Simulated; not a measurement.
Values are calculated unless marked as measured or tabulated.
At2+, configuration [Hg] 6p3.

Level of theory: Dirac Kohn-Sham, PBE, spin-unpolarised, spherical densities, point nucleus; open shells fill j = l - 1/2 first (a radial shooting solver on a logarithmic mesh with Libxc functionals).

Energy parts (eV):
total: -623866.94
kinetic: 736918.89
electron-nucleus: -1586301.84
Hartree: 236812.90
exchange-correlation: -11296.89

Orbitals (lengths in bohr, moments of r in powers of bohr; r(90%) holds 90 % of the orbital's charge):
\begin{tabular}{lrrrrrrr}
orbital & occ. & eigenvalue (eV) & <r^4> & r(90%) & <r> & <r^2> & small-component weight \\ \hline
1s1/2 & 2 & -95776.79 & 2.949e-07 & 0.0281 & 0.01528 & 0.0003248 & 1.06e-01 \\
2s1/2 & 2 & -17361.17 & 0.00004160 & 0.100 & 0.06355 & 0.004850 & 2.47e-02 \\
2p1/2 & 2 & -16692.75 & 0.00002434 & 0.0872 & 0.05196 & 0.003395 & 2.48e-02 \\
2p3/2 & 4 & -14091.98 & 0.00004102 & 0.0995 & 0.06126 & 0.004571 & 2.15e-02 \\
3s1/2 & 2 & -4248.965 & 0.001493 & 0.244 & 0.1652 & 0.03139 & 8.35e-03 \\
3p1/2 & 2 & -3947.038 & 0.001286 & 0.235 & 0.1559 & 0.02843 & 8.30e-03 \\
3p3/2 & 4 & -3360.716 & 0.001886 & 0.259 & 0.1728 & 0.03470 & 7.36e-03 \\
3d3/2 & 4 & -2870.833 & 0.001222 & 0.233 & 0.1498 & 0.02633 & 7.25e-03 \\
3d5/2 & 6 & -2747.592 & 0.001368 & 0.240 & 0.1549 & 0.02801 & 7.00e-03 \\
4s1/2 & 2 & -1014.619 & 0.03191 & 0.520 & 0.3630 & 0.1489 & 2.92e-03 \\
4p1/2 & 2 & -882.2722 & 0.03331 & 0.527 & 0.3632 & 0.1503 & 2.82e-03 \\
4p3/2 & 4 & -735.8523 & 0.04774 & 0.576 & 0.3983 & 0.1803 & 2.46e-03 \\
4d3/2 & 4 & -521.8273 & 0.05336 & 0.595 & 0.4000 & 0.1847 & 2.26e-03 \\
4d5/2 & 6 & -494.5343 & 0.05924 & 0.610 & 0.4110 & 0.1948 & 2.17e-03 \\
4f5/2 & 6 & -215.6676 & 0.07885 & 0.653 & 0.4149 & 0.2044 & 1.81e-03 \\
4f7/2 & 8 & -209.1736 & 0.08330 & 0.662 & 0.4208 & 0.2102 & 1.78e-03 \\
5s1/2 & 2 & -204.0913 & 0.6923 & 1.12 & 0.7892 & 0.6973 & 8.36e-04 \\
5p1/2 & 2 & -156.8639 & 0.8966 & 1.20 & 0.8348 & 0.7841 & 7.46e-04 \\
5p3/2 & 4 & -127.0423 & 1.330 & 1.32 & 0.9203 & 0.9532 & 6.29e-04 \\
5d3/2 & 4 & -59.9940 & 3.076 & 1.63 & 1.099 & 1.386 & 4.43e-04 \\
5d5/2 & 6 & -56.0649 & 3.519 & 1.69 & 1.136 & 1.479 & 4.17e-04 \\
6s1/2 & 2 & -36.5639 & 23.56 & 2.71 & 1.893 & 4.013 & 1.62e-04 \\
6p1/2 & 2 & -25.3563 & 44.11 & 3.18 & 2.192 & 5.411 & 1.19e-04 \\
6p3/2 & 1 & -21.6369 & 67.64 & 3.54 & 2.444 & 6.715 & 9.55e-05 \\
\end{tabular}

The highest occupied level is 6p3/2 at -21.637 eV. The density falls to 0.001 e/bohr^3 at r = 3.98 bohr. For comparison, the ionisation energy in NIST's Atomic Spectra Database is 26.58 eV (semi-empirical). In exact Kohn-Sham theory the highest level is minus the ionisation energy, but local and semilocal functionals leave it too shallow, through self-interaction and a potential that decays too fast; potentials with the right tail come closer.

Beside tabulated values, note that spin-unpolarised runs miss the spin-polarisation part of the exchange energy of open shells.

Cost: the calculation behind this took 0.19 s of wall time on one thread (processor not recorded).
